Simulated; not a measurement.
Am LI, 45 electrons, occupied as [Kr] 4d9. Method: scalar-relativistic Kohn-Sham, exchange-only LDA, spin-polarised, spherical densities, point nucleus; open shells are filled with parallel spins first (spin-orbit coupling, left out, can overturn this in heavy ions); computed with a radial shooting solver on a logarithmic mesh with Libxc functionals.

Radial electron density D(r) = 4 pi r^2 rho(r):

r (bohr),D(r) (e/bohr),spin D(r)
0.0007593,18.65,-0.0000787
0.0008561,21.76,-0.0000914
0.0009653,25.32,-0.000106
0.00108,29.09,-0.000121
0.001217,33.66,-0.000139
0.001373,38.81,-0.000160
0.001547,44.58,-0.000182
0.001745,50.98,-0.000206
0.001967,58.02,-0.000233
0.002218,65.67,-0.000260
0.002501,73.86,-0.000289
0.00282,82.49,-0.000318
0.003179,91.42,-0.000347
0.003556,99.82,-0.000371
0.004009,108.7,-0.000394
0.004521,117.0,-0.000411
0.005097,124.5,-0.000417
0.005747,130.7,-0.000409
0.006479,135.4,-0.000375
0.007306,138.1,-0.000299
0.008237,138.7,-0.000150
0.009287,137.2,0.000129
0.01047,134.0,0.000644
0.01181,129.7,0.00158
0.01321,125.6,0.00314
0.01489,122.2,0.00607
0.01679,121.3,0.0112
0.01893,124.0,0.0202
0.02134,130.9,0.0354
0.02406,142.1,0.0605
0.02713,156.0,0.101
0.03059,170.4,0.164
0.03449,182.2,0.258
0.03889,188.4,0.393
0.04349,187.3,0.563
0.04904,179.3,0.795
0.05529,166.9,1.07
0.06234,155.2,1.36
0.07029,149.3,1.62
0.07925,152.1,1.77
0.08936,162.0,1.74
0.1007,172.4,1.49
0.1136,174.7,1.02
0.1281,162.9,0.465
0.1444,137.8,0.0567
0.1615,109.6,0.0410
0.1821,85.19,0.583
0.2053,74.46,1.66
0.2315,76.54,2.97
0.261,82.50,4.01
0.2943,81.92,4.37
0.3318,70.11,3.92
0.3741,50.30,2.93
0.4218,29.78,1.80
0.4756,14.34,0.906
0.532,5.932,0.391
0.5998,1.822,0.126
0.6763,0.4289,0.0312
0.7625,0.07520,0.00574
0.8597,0.009505,0.000759
0.9694,0.0008337,0.0000695

D(r) has 4 maxima, at r = 0.00804, 0.0405, 0.110, 0.276 bohr, and minima at 0.0164, 0.0720, 0.212 bohr, inside which lie 1.83, 10.91, 29.07 electrons.

Cost: the run behind this needed 0.21 s of wall time on one thread (processor not recorded).
